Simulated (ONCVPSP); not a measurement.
Pseudopotential generation for hafnium (Hf): ONCV, PBE, scalar-relativistic.

ONCVPSP 4.0.1 was run on this input:

```
# ATOM AND REFERENCE CONFIGURATION
# atsym  z   nc   nv     iexc    psfile
  Hf 72.00   10    4        4      upf
#
#   n    l    f
    1    0    2.00
    2    0    2.00
    2    1    6.00
    3    0    2.00
    3    1    6.00
    3    2   10.00
    4    0    2.00
    4    1    6.00
    4    2   10.00
    4    3   14.00
    5    0    2.00
    5    1    6.00
    5    2    2.00
    6    0    2.00
#
# PSEUDOPOTENTIAL AND OPTIMIZATION
# lmax
    2
#
#   l,   rc,      ep,       ncon, nbas, qcut
    0    1.60    0.00    4    9    9.00
    1    1.75    0.00    5    9    9.90
    2    2.20    0.00    3    6    4.10
#
# LOCAL POTENTIAL
# lloc, lpopt,  rc(5),   dvloc0
    4    5    1.25    1.00
#
# VANDERBILT-KLEINMAN-BYLANDER PROJECTORs
# l, nproj, debl
    0    2    0.70
    1    1    0.80
    2    3    1.50
#
# MODEL CORE CHARGE
# icmod, fcfact, rcfact
    2    0.70    0.70
#
# LOG DERIVATIVE ANALYSIS
# epsh1, epsh2, depsh
   -4.00    5.00    0.02
#
# OUTPUT GRID
# rlmax, drl
    6.00    0.01
#
# TEST CONFIGURATIONS
# ncnf
    4
# nvcnf
#   n    l    f
    4
    5    0    2.00
    5    1    6.00
    5    2    2.00
    6    0    1.00
#
    4
    5    0    2.00
    5    1    6.00
    5    2    2.00
    6    0    0.00
#
    4
    5    0    2.00
    5    1    6.00
    5    2    1.00
    6    0    0.00
#
    5
    5    0    2.00
    5    1    6.00
    5    2    2.00
    6    0    0.00
    6    1    1.00
#
```

Command:

```bash
oncvpsp.x < Hf.dat > Hf.out
```

Resulting log (shortened: citation, most of the input echo, consistency checks and plot data are left out):

```
ONCVPSP  (Optimized Norm-Conservinng Vanderbilt PSeudopotential)
scalar-relativistic version 4.0.1

#   n    l    f        energy (Ha)
    1    0    2.00    -2.3993057E+03
    2    0    2.00    -4.1032280E+02
    2    1    6.00    -3.6025786E+02
    3    0    2.00    -9.3493473E+01
    3    1    6.00    -7.8539285E+01
    3    2   10.00    -6.0851548E+01
    4    0    2.00    -1.8835842E+01
    4    1    6.00    -1.3930869E+01
    4    2   10.00    -7.5950016E+00
    4    3   14.00    -6.1866015E-01
    5    0    2.00    -2.4627984E+00
    5    1    6.00    -1.3073203E+00
    5    2    2.00    -9.8817132E-02
    6    0    2.00    -1.8773180E-01

Reference configufation results
  iterations    34
  all-electron total energy (Ha)   -1.50782169D+04

Begin loop to  construct optimized pseudo wave functions
and semi-local pseudopoentials for all angular momenta

Calculating optimized projector #   1

 for l=   0

    Fraction of norm inside rc  0.889894
    Optimizing pswf for qcut=   9.01 a_B^-1,  ecut=  40.58 Ha
    Residual kinetic energy error=  5.43D-08 Ha
 ERROR pspot:  first pseudo wave function has node,          program will stop
 ERROR pspot: try changing psp parameters for this l
```

The run stopped because the optimised pseudo-wave of the first projector has a node, so the radial equation cannot be inverted for a potential.

The run took about 0.43 s on one core of a shared server CPU.
